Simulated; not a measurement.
Trend from Hf2+ to Rn2+: ionisation energy by Delta-SCF between NIST ground configurations, and size. Calculated with a radial shooting solver on a logarithmic mesh with Libxc functionals: scalar-relativistic Kohn-Sham, PBE, spin-polarised, spherical densities, finite nucleus; open shells are filled with parallel spins first (spin-orbit coupling, left out, can overturn this in heavy ions); Fermi nuclear charge, rms radius of each element as measured or else 0.836 A^(1/3) + 0.57 fm.

species,configuration,configuration of the ion,IE (eV),NIST (eV),kind,outermost,<r> outermost (bohr)
Hf2+,[Xe] 4f14 5d2,[Xe] 4f14 5d1,22.321,22.55,theory,5d,2.10
Ta2+,[Xe] 4f14 5d3,[Xe] 4f14 5d2,24.415,23,theory,5d,1.97
W2+,[Xe] 4f14 5d4,[Xe] 4f14 5d3,26.438,26.0,semi-emp.,5d,1.86
Re2+,[Xe] 4f14 5d5,[Xe] 4f14 5d4,28.400,27,theory,5d,1.77
Os2+,[Xe] 4f14 5d6,[Xe] 4f14 5d5,26.785,25,theory,5d,1.72
Ir2+,[Xe] 4f14 5d7,[Xe] 4f14 5d6,29.053,28,theory,5d,1.63
Pt2+,[Xe] 4f14 5d8,[Xe] 4f14 5d7,31.223,29,theory,5d,1.56
Au2+,[Xe] 4f14 5d9,[Xe] 4f14 5d8,33.315,30,theory,5d,1.50
Hg2+,[Xe] 4f14 5d10,[Xe] 4f14 5d9,35.347,34.49,exp.,5d,1.44
Tl2+,[Xe] 4f14 5d10 6s1,[Xe] 4f14 5d10,30.355,29.852,exp.,6s,2.27
Pb2+,[Hg],[Xe] 4f14 5d10 6s1,32.147,31.937,exp.,6s,2.18
Bi2+,[Hg] 6p1,[Hg],23.560,25.571,exp.,6p,2.62
Po2+,[Hg] 6p2,[Hg] 6p1,26.099,27,semi-emp.,6p,2.47
At2+,[Hg] 6p3,[Hg] 6p2,28.505,26.58,semi-emp.,6p,2.34
Rn2+,[Hg] 6p4,[Hg] 6p3,28.529,29,semi-emp.,6p,2.25

Reference values: NIST Atomic Spectra Database (exp. = measured, semi-emp. = semi-empirical, theory = theoretical value adopted there). Open shells are spherical and high-spin; term and fine-structure splittings are not resolved. Spin-orbit splitting is averaged out at the scalar-relativistic level.

Timing: 30 timed runs behind this took 0.28 to 0.31 s of wall time each (median 0.3 s), on one thread (processor not recorded).
